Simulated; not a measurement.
Values are calculated unless marked as measured or tabulated.
Pt+, 77 electrons, occupied as [Xe] 4f14 5d9. Code: a radial shooting solver on a logarithmic mesh with Libxc functionals. Model: Dirac Kohn-Sham, AM05, spin-unpolarised, spherical densities, finite nucleus; open shells are shared between the two j in proportion to 2j + 1; Fermi nuclear charge, rms radius 5.427 fm.

Unscreened Slater integrals over Kohn-Sham orbitals (cm^-1). Large and small components are both included.

integral,value
"F0(5d5/2,5d5/2)",119330
"F2(5d5/2,5d5/2)",60477
"F4(5d5/2,5d5/2)",39536
"F0(5d5/2,5d3/2)",121850
"F2(5d5/2,5d3/2)",61791
"G2(5d5/2,5d3/2)",61705
"G4(5d5/2,5d3/2)",40390
"F0(5d5/2,5p3/2)",139230
"F2(5d5/2,5p3/2)",66954
"G1(5d5/2,5p3/2)",79990
"G3(5d5/2,5p3/2)",49140
"F0(5d5/2,5p1/2)",142850
"G3(5d5/2,5p1/2)",44520
"F0(5d3/2,5d3/2)",124520
"F2(5d3/2,5d3/2)",63326
"F0(5d3/2,5p3/2)",143280
"F2(5d3/2,5p3/2)",70270
"G1(5d3/2,5p3/2)",85598
"G3(5d3/2,5p3/2)",52612
"F0(5d3/2,5p1/2)",147280
"G1(5d3/2,5p1/2)",78507
"F0(5p3/2,5p3/2)",173900
"F2(5p3/2,5p3/2)",93397
"F0(5p3/2,5p1/2)",181600
"G2(5p3/2,5p1/2)",95047
"F0(5p1/2,5p1/2)",190810

Run time: the run behind this took 0.17 s of wall time on one thread (processor not recorded).
